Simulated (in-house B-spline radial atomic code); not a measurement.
**Response and correlation of Lv III (Lv2+)**

Closed shell [Rn] 5f14 6d10 7s2 (7p1/2)2. Computed with an all-electron radial atomic-structure program (B-spline basis): Dirac-Hartree-Fock, relativistic RPA (time-dependent Dirac-Hartree-Fock) for the response and second-order many-body perturbation theory for correlation, no-pair Dirac-Coulomb Hamiltonian, finite nucleus.

The shells are closed in jj coupling only; the real ground state mixes other jj configurations.

The configuration is carried over from the isoelectronic series.

Command:
```bash
python run_mb.py task.json out
```
Settings (nuclear radius in fm, box in bohr, cutoff in hartree; a minus after a letter marks j = l - 1/2):
```
basis_form          2
Z                   116
core_configuration  [Rn] 5f14 6d10 7s2 7p-2
rms_radius          6.12259
mass_number         293
speed_of_light      137.036
box_radius          18.686
lmax                7
intervals           63
virtual_cutoff      336400.0
```

Run time, properties included: 59 s on 1 thread of Arm Neoverse N1 (shared host).

```
multipole (bohr³, bohr⁵, bohr⁷)  uncoupled  coupled RPA
                         dipole     12.537       11.025
                     quadrupole     60.378            ?
                       octupole     387.33        501.4
```

(1) What is the coupled quadrupole polarisability?

(2) Which subshells carry the dipole polarisability?

(3) What does the dipole shielding factor come to?

Dipole polarisability at imaginary frequency:

| u (Eh) | α(iu) (bohr³) |
| --- | --- |
| 0 | 11.03 |
| 0.104 | 10.87 |
| 0.26 | 10.15 |
| 0.52 | 8.399 |
| 0.779 | 6.781 |
| 1.04 | 5.515 |
| 1.56 | 3.838 |
| 2.08 | 2.827 |
| 2.6 | 2.174 |
| 3.64 | 1.413 |
| 5.2 | 0.8649 |
| 7.79 | 0.4808 |
| 10.4 | 0.309 |
| 15.6 | 0.1602 |
| 26 | 0.06621 |
| 52 | 0.01878 |

(4) What dispersion coefficients follow for two such ions (the dispersion part alone)?

Lowest J = 1 odd-parity excitations:

| energy (eV) | oscillator strength | leading channel | weight |
| --- | --- | --- | --- |
| 15.098 | 0.213 | 7p1/2 → s1/2 | 0.983 |
| 17.56 | 0.975 | 7p1/2 → d3/2 | 0.972 |
| 20.624 | 0.821 | 7s1/2 → p3/2 | 0.859 |
| 21.704 | 0.00252 | 7p1/2 → s1/2 | 0.964 |
| 22.657 | 0.0684 | 7p1/2 → d3/2 | 0.93 |
| 23.463 | 1.35 | 6d5/2 → p3/2 | 0.829 |
| 24.711 | 0.0181 | 7p1/2 → s1/2 | 0.994 |
| 25.331 | 0.205 | 7p1/2 → d3/2 | 0.985 |

Second-order correlation energy by the highest angular momentum of the excited pair (hartree): s -0.07029, p -0.4509, d -1.014, f -2.109, g -3.057, h -1.045, i -0.4818, k -0.2413.

(5) What is the second-order correlation energy at the partial-wave limit?

## Answers

(1) 84.905 atomic units, +41 % against the uncoupled value.

(2) 7p1/2 43.6 %, 7s1/2 25.6 %, 6d5/2 23.3 %.

(3) The dipole shielding factor is 0.985, against the exact N/Z = 114/116 = 0.983 of the non-relativistic theorem.

(4) C6 = (3/π)∫α(iu)²du = 99.5 hartree·bohr⁶ and C8 = 2843 hartree·bohr⁸.

(5) The listed waves sum to -8.469 hartree; extrapolating the increments as (l + 1/2)⁻⁴ gives -8.9623 hartree, -2.14 eV per electron.
